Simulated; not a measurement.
Several starts with the same atoms were relaxed. CI3. Multiplicity 2 throughout.

Level of theory: PBE-D3(BJ)/def2-TZVP with def2 ECPs, unrestricted.

```tsv
	start	first stationary point	final structure	point group	ΔE (kcal/mol)
A	T-shaped	first-order saddle (D3h; trigonal planar; against the end: another conformation or arrangement)	same bonds, pyramidal, angles summing to 353°	C3v	0.0
B	pyramidal, angles summing to 284°	minimum	same bonds, pyramidal, angles summing to 353°	C3v	0.0
C	trigonal planar	first-order saddle (D3h; trigonal planar; against the end: another conformation or arrangement)	same bonds, pyramidal, angles summing to 353°	C3v	0.0
```

A symmetric start tends to keep its symmetry and may stop on a saddle point; such points were followed down their imaginary modes. ΔE is the electronic energy of the final structure above the lowest one found. Bonds are judged by distance (1.2 times the sum of covalent radii, 1.32 for bridging hydrogen, 1.5 where pieces are held stiffly; atoms across a flat four-ring of two O, N, S or halogen bridges, and doubly bridged s-block atoms, are not joined). These are local relaxations, not a global search.
Spin–orbit coupling is left out, which matters for heavy atoms.
